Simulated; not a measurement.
Consider the formal exchange of groups at the Si–Zn bond: `C[SiH2][Zn][NH2]` + `[GaH3]` → `C[SiH2][GaH2]` + `[NH2][ZnH]`.

Computed with an electronic-structure code on PBE0-D4/def2-TZVP structures; ΔE is electronic, products minus reactants. CCSD(T)/CBS is the MP2 limit (def2-TZVPP, def2-QZVPP) plus CCSD(T) − MP2 in def2-TZVPP, frozen cores. DFT in def2-TZVPP. B3LYP here is the variant with VWN-RPA as its local correlation; programs differ in this. For Ga outer-core shells are correlated without core-valence functions, which leaves a few kJ/mol of doubt a bond. Scalar relativity is left out up to krypton. Each species was taken in one conformer, which may not be the lowest.

```tsv
level	ΔE (kcal/mol)
B3LYP-D4	1.4
CAM-B3LYP	2.0
HF/def2-SVP	3.6
MP2/def2-SVP	3.4
```

Question: What does CCSD(T)/CBS give? (Best estimate.)

Answer: the program gave: +1.6 kcal/mol. The listed levels differ from it by -0.2, 0.4, 2.0, 1.8 kcal/mol.

Largest T1 diagnostic among the species: 0.016.

At CCSD(T), def2-SVP lies +1.6 kcal/mol from the extrapolated value and def2-TZVPP −0.7 kcal/mol. Leaving LDA and LC-ωPBE aside and taking each functional with its dispersion term where it has one, the values, not all of them listed here, spread over 1.1 kcal/mol, from revPBE-D4 to ωB97M-V.

CCSD(T)/CBS has its own doubt, a few kJ/mol and more with outer-core shells, so smaller differences from it don't rank the levels.

Wall-clock times of runs on species here (4 to 11 atoms): revPBE-D4/def2-TZVPP single point (4 runs), 0.65 to 4.2 s each; PBE0-D4/def2-TZVP vibrational analysis (4 runs), 14 s to 4.9 min each. They ran on 2 to 4 threads of Arm Neoverse V1 or Intel Xeon at 2.5 GHz (where recorded). Some hosts were shared, and the program was a development build.
